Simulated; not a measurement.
Reactions of CH6GeTe, SMILES `[CH3][GeH2][TeH]`.

Calculated with an electronic-structure code (gas phase, PBE0-D4/def2-TZVP geometries, no zero-point term in ΔE). CCSD(T)/CBS is the MP2 limit (def2-TZVPP, def2-QZVPP) plus CCSD(T) − MP2 in def2-TZVPP, frozen cores. This one scheme is used for every species, atoms too. DFT in def2-TZVPP. Open shells (•) are unrestricted, without spin–orbit coupling. Spin–orbit coupling would lower the free atoms: a little for C; clearly for Ge; strongly for Te. Elements past krypton have def2 core potentials. For Ge, I, Te outer-core shells are correlated without core-valence functions, so the limit isn't a true one: a few kJ/mol of doubt a bond, and 10 to 20 or more in all where bonds break to atoms. Scalar relativity is left out up to krypton. Each species was taken in one conformer, which may not be the lowest.

| reaction | CCSD(T)/CBS(def2) (eV) |
| --- | --- |
| `[CH3][GeH2][TeH]` → C• + Ge• + 6 H• + Te• | 28.18 |
| `[CH3][GeH2][TeH]` + `OCF` → `OC(F)[TeH]` + `[CH3][GeH3]` | ? |
| `[CH3][GeH2][TeH]` + `[AlH2][NH][SiH3]` → `[SiH3][NH][AlH][TeH]` + `[CH3][GeH3]` | -0.54 |
| `[CH3][GeH2][TeH]` + HI → `[CH3][GeH2][I]` + H₂Te | -0.22 |
| `[CH3][GeH2][TeH]` + `CCC` → `CCC[TeH]` + `[CH3][GeH3]` | 1.08 |
| `[CH3][GeH2][TeH]` + `CBCO` → `CBCOC` + `[GeH3][TeH]` | 0.76 |
| `[CH3][GeH2][TeH]` + `OC=S` → `[CH3][GeH2][O]C=S` + H₂Te | ? |
| `[CH3][GeH2][TeH]` + `[NH2][Ge][OH]` → `C[O][Ge][NH2]` + `[GeH3][TeH]` | 0.91 |
| `[CH3][GeH2][TeH]` → `[GeH3][CH2][TeH]` | 1.10 |
| `[CH3][GeH2][TeH]` + `NCCO` → `[CH3][GeH2][CH2]N` + `OC[TeH]` | ? |

**Question.** Fill in the missing values. (Estimate.)

**Answer.** The calculation gave: `[CH3][GeH2][TeH]` + `OCF` → `OC(F)[TeH]` + `[CH3][GeH3]`: +1.20 eV; `[CH3][GeH2][TeH]` + `OC=S` → `[CH3][GeH2][O]C=S` + H₂Te: +0.34 eV; `[CH3][GeH2][TeH]` + `NCCO` → `[CH3][GeH2][CH2]N` + `OC[TeH]`: +1.10 eV.

Largest T1 diagnostic: 0.018, for `OC=S`.

Wall-clock times of runs on species here (2 to 14 atoms): PBE0-D4/def2-TZVPP single point (22 runs), 0.25 to 7.5 s each; MP2/def2-QZVPP single point (18 runs), 4.3 to 32 s each; PBE0-D4/def2-TZVP relaxation (22 runs), 1.4 to 89 s each; PBE0-D4/def2-TZVP vibrational analysis (16 runs), 1.5 s to 4.9 min each. They ran on 2 to 4 threads of various AMD EPYC, Arm Neoverse and Intel Xeon processors (where recorded). Some hosts were shared, so the times are rough. The program was a development build.
